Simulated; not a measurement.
A nudged elastic band was laid between two geometries of CH₂FOSi (6 atoms, charge -1, multiplicity 1).

Level of theory: RKS B3LYP-D4/def2-SVP.

| Item | Value |
| --- | --- |
| movable images | 7 |
| climbing image | yes |
| spring | 5.0 eV/Å² |
| optimiser | fire |
| start path | IDPP |
| force threshold | 0.03 eV/Å |
| iteration limit | 60 |
| end points | relaxed |

Image 0:

```xyz
6
Properties=species:S:1:pos:R:3
C -1.001 0.853 -1.009
Si -0.173 -0.363 -0.173
O 1.029 -0.639 1.036
F -0.470 -1.969 -0.469
H -0.704 1.882 -0.711
H 1.319 0.236 1.326
```

Image 8:

```xyz
6
Properties=species:S:1:pos:R:3
C -1.085 0.940 -1.093
Si -0.132 -0.075 -0.133
O 1.084 -0.108 1.091
F -0.268 -1.744 -0.266
H -0.889 2.018 -0.899
H 1.288 -1.031 1.299
```

Question: Which bonds break or form, and what moves?

Answer: No bond is made or broken. The dihedral F4–Si2–O3–H6 goes from -180 to 0°.

Question: Give the energies along the band, and the barrier.

Answer: The forces met the threshold. The highest image is number 4 of 0 to 8, 0.123 eV above the first end and 0.069 eV above the last; the last end lies 0.054 eV above the first. Another band between the same ends (7 images) ends at a top of the same energy, where a vibrational analysis finds 1 clearly imaginary mode. Limits of this set-up: an anion without diffuse functions, the dipole of an ion depends on the origin.

```csv
image,path coordinate (Å),energy (eV),dihedral F4–Si2–O3–H6 (°)
0,0.00,0.000,-180
1,0.25,0.022,-159
2,0.49,0.072,-135
3,0.74,0.112,-111
4,0.99,0.123,-87
5,1.27,0.108,-63
6,1.54,0.083,-40
7,1.80,0.062,-19
8,2.07,0.054,0
```

Question: What is the geometry of the highest image?

Answer: 
```xyz
6
Properties=species:S:1:pos:R:3:forces:R:3
C -1.150 0.843 -0.999 0.00 0.00 0.00
Si -0.146 -0.269 -0.194 0.00 -0.01 0.00
O 1.367 -0.364 0.641 0.00 0.01 -0.01
F -0.641 -1.853 -0.003 0.00 -0.01 0.01
H -0.659 1.844 -1.029 0.01 0.00 0.01
H 1.229 -0.201 1.584 -0.01 -0.01 -0.01
```

The band took 28 iterations and roughly 4 core-minutes.

The run took 4.1 min on 1 thread of Intel(R) Xeon(R) Platinum 8488C (Sapphire Rapids), with other jobs on the host, peak memory 0.14 GiB.
